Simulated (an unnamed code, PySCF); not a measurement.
This singlet lies 0.33 eV below the relaxed triplet at the level frozen-core CCSD(T)/cc-pVTZ // PBE0-D3(BJ)/def2-TZVP (unnamed code); other levels give the other order.

Calculation: PBE0-D3(BJ)/def2-TZVP run with PySCF.

```python
import json, numpy as np
from pyscf import gto, dft
from fastk import lowrank_exchange
atoms = """
B     -0.677926     0.011305     0.031257
Si     1.199993    -0.143198     0.820075
F      2.051518     0.030423    -0.553019
H     -1.263552     1.058701    -0.007269
H     -1.310033    -0.957230    -0.291044
"""
def scf(charge, spin, dm0=None):
    mol = gto.M(atom=atoms, basis='def2-tzvp', ecp={}, charge=charge, spin=spin, verbose=4, max_memory=1680)
    mf = dft.KS(mol, xc='pbe0').density_fit(auxbasis="def2-universal-jkfit")
    mf.disp = 'd3bj'
    mf.grids.level = 3
    mf.conv_tol = 1e-8
    mf.max_cycle = 60
    mf.kernel(dm0)
    if not mf.converged:
        mf = mf.newton().run(mf.mo_coeff, mf.mo_occ).undo_soscf()
    return mf
mf = scf(0, 0)
lowrank_exchange(mf)  # same exchange matrices as the stock routine, built faster for response steps
e, occ = np.ravel(mf.mo_energy), np.ravel(mf.mo_occ)
ev = 27.211386245988
occupied, empty = np.sort(e[occ > 0]) * ev, np.sort(e[occ == 0]) * ev
print("highest occupied levels (eV):", np.round(occupied[-6:], 3))
print("lowest empty levels (eV):", np.round(empty[:6], 3))
res = dict(converged=bool(mf.converged), energy=mf.e_tot, dispersion=float(mf.get_dispersion()) if mf.do_disp() else 0.0, nlc=bool(mf.do_nlc()), nao=mf.mol.nao, cycles=mf.cycles,
           occupied=occupied[-8:].tolist(), empty=empty[:8].tolist(), dipole=mf.dip_moment().tolist(), s2=float(mf.spin_square()[0]),
           mulliken=mf.mulliken_pop(verbose=3)[1].tolist(), meta_lowdin=mf.mulliken_meta(verbose=3)[1].tolist())
mf.grids = dft.gen_grid.Grids(mf.mol).set(level=1).build()  # coarser grid for the response steps
res["stable_to_uks"] = bool(mf.stability(internal=False, external=True, return_status=True)[3])
json.dump(res, open("result.json", "w"))
```

Output (fastk is a local helper that only speeds up exchange builds; the second block of atomic charges is the meta-Löwdin one):

```
nuclear repulsion = 80.2499379097553
number of shells = 43
number of NR pGTOs = 171
number of NR cGTOs = 111
basis = def2-tzvp
ecp = {}

******** <class 'pyscf.df.df_jk.DFRKS'> ********
method = DFRKS
initial guess = minao
damping factor = 0
level_shift factor = 0
DIIS = <class 'pyscf.scf.diis.CDIIS'>
diis_start_cycle = 1
diis_space = 8
diis_damp = 0
SCF conv_tol = 1e-08
SCF conv_tol_grad = None
SCF max_cycles = 60
direct_scf = False
XC library pyscf.dft.libxc version 7.1.2
    S. Lehtola, C. Steigemann, M. J. T. Oliveira, and M. A. L. Marques,  SoftwareX 7, 1–5 (2018)
XC functionals = pbe0
    C. Adamo and V. Barone,  J. Chem. Phys. 110, 6158 (1999)
    M. Ernzerhof and G. E. Scuseria,  J. Chem. Phys. 110, 5029 (1999)
radial grids:
    Treutler-Ahlrichs [JCP 102, 346 (1995); DOI:10.1063/1.469408] (M4) radial grids

becke partition: Becke, JCP 88, 2547 (1988); DOI:10.1063/1.454033
grids dens level: 3
symmetrized grids: False
small_rho_cutoff = 0
Initial guess from minao.
tot grids = 67104
******** <class 'pyscf.df.df.DF'> ********
auxbasis = def2-universal-jkfit
Calc dispersion correction with DFTD3.
Parameters: xc=pbe0, version=d3bj, atm=False
init E= -415.095986115738
  HOMO = -0.216362429104421  LUMO = -0.146940589974156  gap/eV = 1.88906
cycle= 1 E= -415.0934065472  delta_E= 0.00258  |g|= 0.555  |ddm|= 1.63
  HOMO = -0.219261189212155  LUMO = -0.0959935751266686  gap/eV = 3.35428
cycle= 2 E= -414.961136190269  delta_E= 0.132  |g|= 1.08  |ddm|= 0.729
  HOMO = -0.229157979932666  LUMO = -0.0915162524598915  gap/eV = 3.74542
cycle= 3 E= -415.147368502219  delta_E= -0.186  |g|= 0.0511  |ddm|= 0.455
  HOMO = -0.230232421849323  LUMO = -0.10104827699127  gap/eV = 3.51528
cycle= 4 E= -415.147969014763  delta_E= -0.000601  |g|= 0.0245  |ddm|= 0.0743
  HOMO = -0.230754069226187  LUMO = -0.0971958339907295  gap/eV = 3.63430
cycle= 5 E= -415.148162869793  delta_E= -0.000194  |g|= 0.00309  |ddm|= 0.0279
  HOMO = -0.23082612057042  LUMO = -0.0974359902666852  gap/eV = 3.62973
cycle= 6 E= -415.148165787139  delta_E= -2.92e-06  |g|= 0.000557  |ddm|= 0.00293
  HOMO = -0.230692956584086  LUMO = -0.0973174270972002  gap/eV = 3.62933
cycle= 7 E= -415.14816609438  delta_E= -3.07e-07  |g|= 0.00026  |ddm|= 0.00148
  HOMO = -0.230730432401032  LUMO = -0.0973629510851549  gap/eV = 3.62911
cycle= 8 E= -415.148166149449  delta_E= -5.51e-08  |g|= 6.23e-05  |ddm|= 0.00058
  HOMO = -0.230720900978483  LUMO = -0.0973605577066781  gap/eV = 3.62892
cycle= 9 E= -415.148166152957  delta_E= -3.51e-09  |g|= 1.85e-05  |ddm|= 0.000179
  HOMO = -0.23072092592578  LUMO = -0.0973631044988269  gap/eV = 3.62885
Extra cycle  E= -415.148166152966  delta_E= -9.61e-12  |g|= 2.53e-05  |ddm|= 2.99e-05
converged SCF energy = -415.148166152966
highest occupied levels (eV): [-14.112 -12.552 -12.495 -10.477 -10.179  -6.278]
lowest empty levels (eV): [-2.649 -2.398  1.009  1.934  2.151  2.981]
Calc dispersion correction with DFTD3.
Parameters: xc=pbe0, version=d3bj, atm=False
Dipole moment(X, Y, Z, Debye): -1.15627, -0.01495,  0.29649
 ** Mulliken atomic charges  **
charge of    0B =     -0.11055
charge of    1Si =      0.32233
charge of    2F =     -0.29613
charge of    3H =      0.04218
charge of    4H =      0.04217
 ** Mulliken atomic charges  **
charge of    0B =     -0.21855
charge of    1Si =      0.61346
charge of    2F =     -0.47701
charge of    3H =      0.04105
charge of    4H =      0.04105
tot grids = 21840
rhf_real2complex: lowest eigs of H = [0.06919079 0.07334077 0.19568067]
<class 'pyscf.df.df_jk.DFRKS'> wavefunction is stable in the real -> complex stability analysis
rhf_external: lowest eigs of H = [0.0131718  0.0248338  0.14012361]
<class 'pyscf.df.df_jk.DFRKS'> wavefunction is stable in the RHF/RKS -> UHF/UKS stability analysis
```

Cost: roughly 12 core-seconds.
